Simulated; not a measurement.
# Energy profile

The step: CH₅BS₂ ([CH3][B]([SH])[SH]) → CH₃BS ([CH3][B][S]) + H₂S; bonds formed: S2–H4; bonds broken: B1–S2, S3–H4 (atoms numbered as in the saddle structure below).

```xyz
9
angstrom
B -0.3638 -0.2979 -0.1662
S 0.7229 0.7564 -1.5682
S -1.8025 -0.7305 -0.9907
H -0.6036 0.3252 -2.0528
C 0.3055 -0.4730 1.2239
H 0.2949 1.9679 -1.1700
H 1.2575 -1.0072 1.1376
H -0.3439 -1.0333 1.8986
H 0.5331 0.4923 1.6879
```

Electronic energies by CCSD(T) at an estimated basis limit (MP2 extrapolated from triple and quadruple zeta, plus CCSD(T) − MP2 in triple zeta), on PBE0-D4/def2-TZVP structures; CH$_{5}$BS$_{2}$, singlet; no counterpoise correction. Basis: def2-TZVPP and def2-QZVPP; cores frozen in the correlated methods. Extrapolation: Hartree–Fock as exp(−7.88 √X), correlation as X^−2.97.

(1) Give the profile in kJ/mol, counted from the start structure. (Judge from chemistry; the value comes from the calculation.)

T1 diagnostic: at most 0.017.

Results:

(1) By the calculation:
```json
{"point": "start structure", "kJ/mol": "0.0"}
{"point": "saddle", "kJ/mol": "184.4"}
{"point": "end structure", "kJ/mol": "99.6"}
{"point": "separated: CH$_{3}$BS (linked as [CH3][B][S]; B1, S3, C5, H7, H8, H9; singlet) + H$_{2}$S (S2, H4, H6; singlet)", "kJ/mol": "110.4"}
```

For scale, one of the runs: CCSD(T)/def2-TZVPP, 216 basis functions, launched by `dft run in.yaml --threads 4 --pin off --events-out ev --progress --plain --max-ram 9574MiB`. Hardware: 4 CPU threads of an Arm Neoverse V2, shared host. Wall time 38 s; peak host memory 3 GiB.
